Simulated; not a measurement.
All-electron atom: Fr I in [Rn] 7s1.

Method: scalar-relativistic Kohn-Sham, BP86, spin-polarised, spherical densities, point nucleus; open shells are filled with parallel spins first (spin-orbit coupling, left out, can overturn this in heavy ions); computed with a radial shooting solver on a logarithmic mesh with Libxc functionals.

Energy parts (eV):
part                       energy
total                  -660179.82
kinetic                 760744.40
electron-nucleus      -1658903.05
Hartree                 249691.01
exchange-correlation    -11712.18

Orbitals (lengths in bohr, moments of r in powers of bohr):
orbital  occ.  eigenvalue (eV)      <r>
1s up       1        -101431.4  0.01479
1s down     1        -101431.4  0.01479
2s up       1        -18555.12  0.06217
2s down     1        -18555.12  0.06217
2p up       3        -15677.36  0.05718
2p down     3        -15677.36  0.05718
3s up       1        -4577.115   0.1604
3s down     1        -4577.114   0.1604
3p up       3        -3766.444   0.1635
3p down     3        -3766.443   0.1635
3d up       5        -3004.059   0.1484
3d down     5        -3004.058   0.1484
4s up       1        -1107.421   0.3501
4s down     1        -1107.418   0.3501
4p up       3        -842.2145   0.3751
4p down     3        -842.2115   0.3751
4d up       5        -555.4669   0.3914
4d down     5        -555.4635   0.3914
4f up       7        -244.2726   0.3972
4f down     7        -244.2690   0.3972
5s up       1        -221.8831   0.7495
5s down     1        -221.8773   0.7495
5p up       3        -143.6023   0.8474
5p down     3        -143.5942   0.8474
5d up       5         -57.6623    1.034
5d down     5         -57.6481    1.034
6s up       1         -28.5395    1.762
6s down     1         -28.5139    1.760
6p up       3         -12.2981    2.270
6p down     3         -12.2102    2.253
7s up       1          -2.5087    5.354

The highest occupied level is 7s up at -2.509 eV. For comparison, the ionisation energy in NIST's Atomic Spectra Database is 4.073 eV (measured). In exact Kohn-Sham theory the highest level is minus the ionisation energy, but local and semilocal functionals leave it too shallow, through self-interaction and a potential that decays too fast; potentials with the right tail come closer. Spin moment in Bohr magnetons: 1. Summed over all electrons, <r^2> = 98.75 bohr^2, which gives a Langevin (diamagnetic) susceptibility term of -78.2 x 10^-6 cm^3/mol. The density falls to 0.001 e/bohr^3 at r = 4.93 bohr.

The calculation behind this took 0.34 s of wall time on one thread (processor not recorded).
